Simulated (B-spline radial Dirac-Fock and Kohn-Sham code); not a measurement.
# Energy-loss ionisation edge N3 (4p3/2) of Pa

System: atomic protactinium, configuration [Rn] 5f2 6d1 7s2. The computed values come from a radial finite-basis atomic code: the first Born approximation with generalised oscillator strengths from a Dirac-Hartree-Slater potential (longitudinal and transverse terms; continuum final states only, so no white lines or fine structure). The edge is taken at 1007.0 eV (tabulated value).

Input file task.json (cfg lists n, l and occupation; rrms is the nuclear radius in fm):

```json
{"items": [{
  "Z": 91,
  "q": 0,
  "cfg": [[1, 0, 2], [2, 0, 2], [2, 1, 6], [3, 0, 2], [3, 1, 6], [3, 2, 10], [4, 0, 2], [4, 1, 6], [4, 2, 10], [4, 3, 14], [5, 0, 2], [5, 1, 6], [5, 2, 10], [5, 3, 2], [6, 0, 2], [6, 1, 6], [6, 2, 1], [7, 0, 2]],
  "A": 231,
  "rrms": 5.6995,
  "do": "eels",
  "beams": [[60, 20], [60, 100], [80, 50], [100, 5], [100, 50], [100, 100], [120, 5], [120, 50], [120, 100], [200, 10], [200, 50], [200, 100], [300, 5], [300, 100]],
  "edges": {"N3": 1007.0}
}]}
```

Launch: `python xray2_run.py task.json out`

Edge shape dσ/dE in barn per eV:

```
E − edge (eV)  60 kV, 100 mrad  120 kV, 5 mrad  120 kV, 100 mrad
            1             7.71           0.862              5.39
            3             7.72           0.845              5.40
            6             7.85           0.839              5.48
           10             8.03           0.841              5.60
           15             8.10           0.838              5.65
           20             8.07           0.826              5.62
           30             7.94           0.791              5.53
           40             7.84           0.761              5.47
           50             7.78           0.738              5.43
           65             7.72           0.706              5.40
           80             7.68           0.673              5.40
          100             7.62           0.632              5.38
          125             7.49           0.586              5.34
          150             7.32           0.543              5.25
          200             6.86           0.467              4.99
          250             6.36           0.403              4.69
          300             5.86           0.349              4.38
```

For the first setting the maximum lies 15 eV above the edge. The intensity 300 eV above the edge is 72 % of the maximum.
